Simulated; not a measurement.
All-electron atom: Cu5+ in [He] 2s2 2p5 3s2 3p6 3d7 (not the ground configuration). All-electron calculation, scalar-relativistic Kohn-Sham, r2SCAN, spin-polarised, spherical densities, finite nucleus; open shells are filled with parallel spins first; meta-GGA in the generalised Kohn-Sham scheme; Fermi nuclear charge, rms radius 3.8823 fm. Program: a radial shooting solver on a logarithmic mesh with Libxc functionals.

Unscreened Slater integrals over Kohn-Sham orbitals (hartree). They are taken over the spin-up orbitals.

\begin{tabular}{lr}
integral & value \\ \hline
F0(3d,3d) & 1.2694 \\
F2(3d,3d) & 0.61004 \\
F4(3d,3d) & 0.38425 \\
F0(3d,3p) & 1.2791 \\
F2(3d,3p) & 0.61702 \\
G1(3d,3p) & 0.74694 \\
G3(3d,3p) & 0.46364 \\
F0(3d,3s) & 1.2931 \\
G2(3d,3s) & 0.57136 \\
F0(3p,3p) & 1.3010 \\
F2(3p,3p) & 0.65434 \\
F0(3p,3s) & 1.3145 \\
G1(3p,3s) & 0.87115 \\
F0(3s,3s) & 1.3297 \\
\end{tabular}

Derived for the open shells (J is the average intra-shell exchange parameter used in DFT+U). 3d: Racah B = F2/49 - 5 F4/441 = 0.008093 hartree, C = 35 F4/441 = 0.03050 hartree, C/B = 3.77, F4/F2 = 0.630, J = (F2 + F4)/14 = 0.07102 hartree.

Cost: the run behind this needed 0.13 s (wall time) on one thread (processor not recorded).
